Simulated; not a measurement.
PBE against PBE0 for TiH2(CH3)2, multiplicity 1. Each level is taken at its own relaxed geometries (where no basis is named, def2-TZVP; DFT functionals carry a dispersion term only where D3 is named).

The structure compared is the lowest at PBE0 among those that both levels reach and that pass the checks made (modes over 15 cm⁻¹, clear bonding, no singlet with degenerate open orbitals and, where defined, T1 under 0.022 for singlets or 0.03 for open shells and <S²> within 0.1 of the pure value). Its geometry at PBE0:

```xyz
11

Ti    -0.3705    -0.6417     0.0000
H     -0.9056    -1.4577     1.4075
H     -0.8096    -1.5131    -1.4075
C      1.6587    -0.5040     0.0664
H      1.9820    -1.0171     0.9819
H      2.0426    -1.0521    -0.8042
H      2.0505     0.5165     0.0597
C     -1.2659     1.1844    -0.0664
H     -1.8718     1.2079    -0.9819
H     -1.9325     1.2429     0.8042
H     -0.5780     2.0340    -0.0597
```
Charge 0, spin multiplicity 1.

```tsv
quantity	PBE	PBE0	PBE − PBE0
Cs saddle (mode on H atoms) above the C2v minimum (kcal/mol)	0.5	0.3	+0.1
mean C–H bond (Å)	1.104	1.096	+0.007
mean C–Ti bond (Å)	2.046	2.035	+0.011
mean Ti–H bond (Å)	1.729	1.713	+0.016
highest mode (cm⁻¹)	3055	3133	-78
harmonic zero-point energy (kcal/mol)	48.10	49.65	-1.55
```

Energy differences are electronic, without zero-point terms. The ab initio and DFT runs are restricted. Only some starts were tried; other isomers or loose complexes may lie lower. Modes are matched by rank, not by symmetry. 

PBE0 is itself an approximate functional, so these are differences between two approximations. Differences are taken before rounding.
Like structures have the same bonds, angles within 12° and torsions within 30°; open shells and d-metal species must also agree within 0.045 Å and 12 % in the top mode, and such a diatomic may not be both longer by over 0.015 Å and stiffer by over 3 % at one level, to screen out the grossest mismatches of electronic state.
Bonds are judged by distance (1.2 times the sum of covalent radii, 1.32 for bridging hydrogen, 1.5 where pieces are held stiffly; atoms across a flat four-ring of two O, N, S or halogen bridges, and doubly bridged s-block atoms, are not joined).
